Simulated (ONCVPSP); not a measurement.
**Cutoff test, U, ONCV**

```json
{
  "Element": "uranium",
  "Generator": "ONCVPSP 4.0.1",
  "Type": "optimised norm-conserving Vanderbilt (ONCV)",
  "Functional": "LDA (Perdew-Zunger)",
  "Relativity": "scalar-relativistic",
  "Frozen core": "[Xe] 4f14 5d10",
  "Valence charge": "14",
  "Reference configuration": "5f3 6s2 6p6 6d1 7s1 7p1",
  "Partial waves": "6s+7s: rc 2.60 bohr, ncon 4, nbas 7, qcut 5.8 1/bohr, 2 projectors; 6p+7p: rc 2.60 bohr, ncon 4, nbas 7, qcut 6.3 1/bohr, 2 projectors; 6d: rc 4.00 bohr, ncon 4, nbas 8, qcut 4.7 1/bohr, 3 projectors, debl 4 Ha; 5f: rc 1.50 bohr, ncon 5, nbas 10, qcut 12.9 1/bohr, 2 projectors, debl 2.8 Ha",
  "Local potential": "polynomial inside 1.45 bohr (lpopt 1, dvloc0 3 Ha)",
  "Core correction": "none"
}
```

Task: For each optimised wave give the share of its norm inside rc, the residual kinetic energy above qcut (Ha) and the cutoffs (Ha) for errors of 10, 1, 0.1 and 0.01 mHa per electron.

Result:

```csv
wave,norm inside rc,residual KE,10 mHa,1 mHa,0.1 mHa,0.01 mHa
6s,0.980,6.7e-08,6.9,9.6,11.7,13.4
7s,0.131,8.1e-08,5.9,9.3,11.8,13.7
6p,0.897,5.2e-08,6.1,10.5,13.2,15.4
7p,0.037,6.6e-09,2.5,7.6,11.5,14.2
6d,0.789,8.8e-10,3.5,4.9,6.3,7.4
d projector 2,0.202,1.4e-05,7.7,8.7,9.7,14.1
d projector 3,0.133,5.9e-03,10.0,14.2,20.1,32.5
5f,0.609,3.2e-08,43.3,53.8,62.5,69.5
f projector 2,0.084,2.6e-07,42.8,55.0,64.8,72.8
```

The occupied waves need 54 Ha and 62 Ha for 1 and 0.1 mHa. Note: no bound ghost flagged; GHOST(+) flagged for s at 63.8 eV, d at 72.8 eV, p at 133.2 eV.

The ONCVPSP run behind this took 6.7 s of wall time on one thread (processor not recorded).
